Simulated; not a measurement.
Q: Successive ionisation energies (eV) of one element, from differences of total energies of ions in their ground configurations, starting at charge 44: 2175.7, 2251.6, 2328.3, 2405.8, 2484.1, 2906.6, 2979.4, 3052.4, 3125.5, 3198.7, 3299.1, 3375.1, 3451.2, 3527.5, 3603.8, 4058.8, 4133.0, 4205.0, 4307.9, 4383.6, 4456.8, 4975.9. All-electron calculation, scalar-relativistic Kohn-Sham, r2SCAN, spin-polarised, spherical densities, finite nucleus; open shells are filled with parallel spins first (spin-orbit coupling, left out, can overturn this in heavy ions); meta-GGA in the generalised Kohn-Sham scheme; Fermi nuclear charge, rms radius 5.9048 fm. Program: a radial shooting solver on a logarithmic mesh with Libxc functionals. Which element is it?

A: Americium (Z = 95). The first species listed is Am44+ in [Kr] 4d10 4f5, the last Am65+ in [Ar] 3d10 4s2.

Time and hardware: 23 timed runs behind this took 0.14 to 0.19 s of wall time each (median 0.17 s), on one thread (processor not recorded).
